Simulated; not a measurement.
Program: an electronic-structure code.

input.yaml

```yaml
crystal:
  periodic: [false, false, false]
  atoms:
    - { symbol: Sn, position_ang: [-0.029486, -0.025935, -0.057319] }
    - { symbol: O, position_ang: [0.040342, -0.102298, 1.957614] }
    - { symbol: H, position_ang: [-0.865353, -0.134665, 2.320194] }
    - { symbol: H, position_ang: [1.639434, 0.014984, -0.474379] }
    - { symbol: H, position_ang: [-0.867221, 1.407699, -0.559347] }
    - { symbol: H, position_ang: [-0.825416, -1.441184, -0.667864] }
magnetization:
  spin_polarized: true
  initial_magnetization: 1
basis:
  gaussian: { orbitals: def2-SVP }
hamiltonian:
  xc: pbe
md:
  timestep: 0.25
  n_steps: 25
  ensemble: nve_milne
  temperature: 300.0
  initial_velocities: maxwell_boltzmann
  seed: 776092
  masses: [{ species: H, mass: 10.0 }]
```

Launched with:

```bash
$ dft run input.yaml --threads 1 --pin off --max-ram 2048MiB --backend cpu --events-out ev --progress --plain --runs-dir out
```

Problem. What happens when this is run?

Solution. The program refused the input.

```
Error: a molecule whose nuclei and cores have a total charge of 34 cannot have a net charge of 0 together with 1 unpaired electrons
```

Cost: the PBE/def2-SVP dynamics run behind this (6 atoms in its input) lasted 0.03 s of wall time on one thread of Arm Neoverse V1. The host was shared, so the time is rough. The program was a development build.
